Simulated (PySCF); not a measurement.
Dipole moment and polarisability of `N#C/C=C1/C=CC=C1F`

Compound: C7H4FN.
SMILES with atom numbers: `[N:1]#[C:2]/[CH:3]=[C:4]1/[CH:5]=[CH:6][CH:7]=[C:8]1[F:9]` (hydrogens: H10 on C3; H11 on C5; H12 on C6; H13 on C7)

Cartesian coordinates in Å at the GFN2-xTB level; atoms count from 1:
```xyz
13
C7H4FN angstrom
N      3.6433    0.6764    0.2966
C      2.6822    0.0502    0.3148
C      1.5326   -0.7558    0.3493
C      0.2871   -0.3085    0.1002
C     -0.9463   -1.0854    0.1191
C     -1.9679   -0.2646   -0.1832
C     -1.4653    1.0860   -0.4161
C     -0.1342    1.0538   -0.2474
F      0.7227    2.0708   -0.3641
H      1.7039   -1.7965    0.5964
H     -0.9863   -2.1341    0.3426
H     -3.0073   -0.5265   -0.2520
H     -2.0687    1.9345   -0.6738
```

Level: PBE0/def2-SVPD (PySCF), static field, nuclei fixed, core orbitals frozen in the response. The polarisability tensor in these axes (au):

```
x   140.40   0.24  11.11
y     0.24  77.38  -6.18
z    11.11  -6.18  51.50
```

Problem. Diagonalise the tensor; give its mean and Δα, where Δα² is half the sum of the squared differences of the eigenvalues.

Solution. Principal values 48.80, 78.70 and 141.77 au; mean 89.76 au = 13.30 Å³ = 14.80 × 10⁻⁴⁰ C²·m²/J; Δα = 82.21 au (92 % of the mean).

Problem. What is the dipole moment, and where does it point?

Solution. (-3.93, -2.70, 0.11) D, 4.78 D in size, pointing from the negative to the positive side. Measured along this direction, the outermost atoms are N1 at the negative end and H12 at the positive end.

Problem. Sum over states: ᾱ = Σ f/ω², ω in Eh. What share falls to these 6 lowest TDDFT singlets (eV, f)? 2.47, 0.0024; 4.80, 0.5554; 5.08, 0.0001; 5.72, 0.0004; 6.20, 0.0009; 6.21, 0.0033.

Solution. They add up to 18.25 au, 20.3 % of the 89.76 au; the largest single term is 17.87 au, from the state at 4.80 eV. Terms in order: 0.30, 17.87, 0.00, 0.01, 0.02, 0.06 au. Higher excitations give the rest. The strengths listed sum to 0.562.

Problem. Find the Langevin capture rate constant for NH4+ (18.034 u) meeting this molecule (121.033 u), k = 2.342 × 10⁻⁹ cm³/s × √(α in Å³ / reduced mass in u).

Solution. The reduced mass is 15.70 u, so k = 2.16 × 10⁻⁹ cm³/s. The formula leaves out the permanent dipole, which adds to the capture rate.

Problem. Give the principal axes and the span of the nuclei along them.

Solution. Largest value along (0.99, -0.01, 0.12), where the nuclei span 6.66 Å; middle along (0.03, 0.98, -0.21), 4.31 Å; least along (-0.12, 0.21, 0.97), 0.00 Å. The response follows the extents in order.

Problem. Estimate the molar refractivity from the static electronic polarisability.

Solution. Lorentz–Lorenz: R = (4π/3)N_A α = 2.5225 cm³/(mol·Å³) × 13.30 Å³ = 33.6 cm³/mol, in the limit of long wavelengths.

Isolated species at its GFN2-xTB geometry, gas phase.

Cost: the TDDFT PBE0/def2-SVPD run behind this (13 atoms in its input) took 28 s (wall time) on one thread of Arm Neoverse V2, with a peak memory of 0.83 GiB. The host was shared with other jobs, which can slow a run.
